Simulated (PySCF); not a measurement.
These are B3LYP-D3(BJ)/def2-TZVP // PBE0-D4/def2-TZVP in PySCF values and carry that method's errors. All species are isolated molecules in the gas phase. One relaxed conformer stands for a flexible species; it need not be the lowest. B3LYP has the VWN-RPA correlation part, as in Gaussian. Excitations are Tamm–Dancoff values on a coarser integration grid. The basis has no diffuse functions, so Rydberg states are missing or too high.

Reference species (SMILES): `Cl[SiH2]I` (neutral, multiplicity 1).

```json
{
  "HOMO–LUMO gap": "6.58 eV",
  "S1 excitation (TDA)": "5.51 eV",
  "HOMO": "-7.69 eV",
  "S1–T1 gap (TDA)": "0.44 eV"
}
```

After one change: the HOMO–LUMO gap decreases by 1.34 eV; the S1 excitation (TDA) falls by 1.92 eV; the HOMO rises by 0.71 eV; the S1–T1 gap (TDA) increases by 0.25 eV.

Q: Which change was made? The new species is one of these.
A) `S=C[SiH2]Cl` (S–C–Si–Cl torsion 180°)
B) `CN[SiH2]Cl` (C–N–Si–Cl torsion 69°)
C) `CC(=O)[SiH2]Cl` (O–C–Si–Cl torsion 180°)
D) `Cl[SiH2][SeH]` (Cl–Si–Se–H torsion 72°)

A: C, `CC(=O)[SiH2]Cl` (O–C–Si–Cl torsion 180°)
